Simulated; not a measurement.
Start from `C[CH]1[SiH2][GeH2]1` and change one atom or group to get `O[CH]1[SiH2][GeH2]1`.

PBE0-D4/def2-TZVP geometries, multiplicity 1. Each molecule was computed in one conformer, which needn't be the lowest.

Scalar relativity is left out up to krypton.

```tsv
property	`C[CH]1[SiH2][GeH2]1`
size of the dipole moment (ωB97M-V/def2-TZVPP) / D	0.49
LUMO energy (ωB97M-V/def2-TZVPP) / eV	1.44
HOMO–LUMO gap (PBE/def2-TZVPP) / eV	4.43
HOMO–LUMO gap (PBE0/def2-TZVPP) / eV	6.22
size of the dipole moment (B3LYP/def2-TZVPP) / D	0.54
size of the dipole moment (PBE/def2-TZVPP) / D	0.64
```

Question: Give the same properties after the change, and the shifts. (An estimate is asked.)

Answer: The calculation gave: 
```csv
property,`O[CH]1[SiH2][GeH2]1`,shift
size of the dipole moment (ωB97M-V/def2-TZVPP) / D,1.24,0.75
LUMO energy (ωB97M-V/def2-TZVPP) / eV,1.36,-0.08
HOMO–LUMO gap (PBE/def2-TZVPP) / eV,4.11,-0.32
HOMO–LUMO gap (PBE0/def2-TZVPP) / eV,6.01,-0.21
size of the dipole moment (B3LYP/def2-TZVPP) / D,1.24,0.70
size of the dipole moment (PBE/def2-TZVPP) / D,1.24,0.60
```

With PBE0 the HOMO rises by 0.11 eV and the LUMO falls by 0.10 eV, so the gap narrows by about 0.21 eV. PBE moves the HOMO by 0.22 eV and ωB97M-V by 0.07 eV. Dipoles are sizes alone; their direction can turn.

B3LYP here is the variant with VWN-RPA as its local correlation; programs differ in this.

Positive LUMOs are unbound, so they and the gaps depend on the basis.

Wall-clock times of runs on species here (10 to 12 atoms): PBE0-D4/def2-TZVPP single point (2 runs), 2.3 to 3.3 s each; wB97M-V/def2-TZVPP single point (2 runs), 7.5 to 12 s each; PBE0-D4/def2-TZVP relaxation (2 runs), 18 to 30 s each. They ran on 4 threads of Arm Neoverse V1 or Intel Xeon 6975P-C. The hosts were shared with other jobs. The program was a development build.
